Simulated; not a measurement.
CrCl tetrapyrazinoporphyrazine (C24H8ClCrN16). The state is a quartet with charge 0. Geometry r2SCAN-D4/def2-SVP.

Cartesian coordinates in Å:
```
C 4.930 -0.487 4.106
C 3.958 -0.125 5.071
N 2.684 0.124 4.768
C 2.415 -0.010 3.469
C 3.381 -0.371 2.509
N 4.658 -0.614 2.807
C 2.701 -0.408 1.218
N 3.299 -0.713 0.085
C 2.690 -0.736 -1.082
N 1.363 -0.462 -1.351
C 1.128 -0.604 -2.704
N -0.008 -0.435 -3.348
C -1.136 -0.086 -2.766
N -1.357 0.159 -1.425
C -2.682 0.492 -1.230
N -3.281 0.788 -0.095
C -2.671 0.815 1.071
N -1.343 0.549 1.338
C -1.109 0.684 2.692
N 0.025 0.511 3.338
C 1.155 0.170 2.754
N 1.377 -0.071 1.413
C -2.359 1.074 3.339
N -2.611 1.324 4.624
C -3.881 1.653 4.858
C -4.863 1.735 3.839
N -4.605 1.491 2.555
C -3.335 1.156 2.326
C -3.357 0.474 -2.524
N -4.629 0.737 -2.825
C -4.900 0.617 -4.125
C -3.928 0.255 -5.090
N -2.655 0.000 -4.785
C -2.391 0.114 -3.484
C 2.381 -0.980 -3.352
N 2.637 -1.214 -4.640
C 3.908 -1.541 -4.874
C 4.889 -1.624 -3.855
N 4.630 -1.382 -2.570
C 3.356 -1.062 -2.339
H 5.963 -0.677 4.421
H 4.247 -0.036 6.125
H -4.158 1.869 5.897
H -5.892 2.014 4.098
H -5.931 0.816 -4.441
H -4.215 0.175 -6.145
H 4.186 -1.751 -5.914
H 5.919 -1.897 -4.115
Cr -0.046 -0.197 0.028
Cl -0.536 -2.312 0.329
```

The 6-31G sets use Cartesian d functions. B3LYP takes the VWN-RPA correlation. Single mean-field runs in 6-31G, def2-SVP, def2-mTZVP are fitted with def2-universal-jkfit. At HF/def2-SVP the charge 0 quartet is spin-contaminated (final ⟨S²⟩ up to 7.64, 3.75 for a pure state).

(1) Estimate the α-spin orbital energies around the gap (eV) with HF/def2-SVP, r2SCAN-D4/def2-mTZVP, B3LYP-D4/6-31G, B3LYP-D4/def2-SVP, PBE0-D4/def2-SVP.

## Answers

(1) 
```tsv
orbital	HF/def2-SVP	r2SCAN-D4/def2-mTZVP	B3LYP-D4/6-31G	B3LYP-D4/def2-SVP	PBE0-D4/def2-SVP
HOMO−5	-10.79	-6.48	-7.24	-7.29	-7.66
HOMO−4	-10.62	-6.48	-7.18	-7.29	-7.66
HOMO−3	-10.60	-6.40	-7.05	-7.22	-7.54
HOMO−2	-10.60	-6.27	-7.05	-7.12	-7.51
HOMO−1	-10.23	-6.27	-7.04	-7.12	-7.51
HOMO	-8.09	-6.08	-6.43	-6.24	-6.45
LUMO	-0.08	-4.27	-3.82	-3.74	-3.75
LUMO+1	0.08	-4.27	-3.82	-3.74	-3.75
LUMO+2	1.31	-4.20	-3.32	-3.37	-3.28
LUMO+3	2.05	-3.29	-2.50	-2.52	-2.44
LUMO+4	2.06	-2.97	-2.12	-2.16	-2.07
LUMO+5	2.30	-2.97	-2.12	-2.16	-2.07
β HOMO	-8.11	-5.98	-6.33	-6.17	-6.36
β LUMO	-0.15	-4.50	-4.05	-3.97	-3.95
```

Timing: 5 timed runs behind this (inputs of 50 atoms) needed 10 to 20 s of wall time each (median 16 s), on one NVIDIA H100 GPU, with 2 threads of AMD EPYC 7R13. Of these: B3LYP-D4/6-31G single point, 10 s; B3LYP-D4/def2-SVP single point, 13 s; r2SCAN-D4/def2-mTZVP single point, 16 s; PBE0-D4/def2-SVP single point, 16 s. Launch command: `dft run in.yaml --threads 2 --pin off --events-out ev --progress --plain --max-ram 22528MiB --backend cuda --devices 0, --max-vram 18GiB`. The times give a sense of scale, and aren't a controlled comparison. The hosts and some GPUs were shared, so the times are rough. The program was a development build.
